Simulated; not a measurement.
Species: Bk+. Configuration: [Hg] 5f9 6p5 7s1 7p1 (not the ground configuration). Calculated with a radial shooting solver on a logarithmic mesh with Libxc functionals: scalar-relativistic Kohn-Sham, r2SCAN, spin-polarised, spherical densities, finite nucleus; open shells are filled with parallel spins first (spin-orbit coupling, left out, can overturn this in heavy ions); meta-GGA in the generalised Kohn-Sham scheme; Fermi nuclear charge, rms radius 5.82 fm (estimated from 0.836 A^(1/3) + 0.57 fm).

X-ray form factor f0, the Fourier transform of the density (f0(0) = 96):

sin(theta)/lambda (1/angstrom),f0 (electrons)
0.05,94.534
0.1,91.025
0.15,86.759
0.2,82.250
0.25,77.664
0.3,73.182
0.4,65.093
0.5,58.416
0.6,52.908
0.8,44.276
1,37.805
1.25,31.583
1.5,26.559
2,19.180

Run time: the run behind this took 0.35 s of wall time on one thread (processor not recorded).
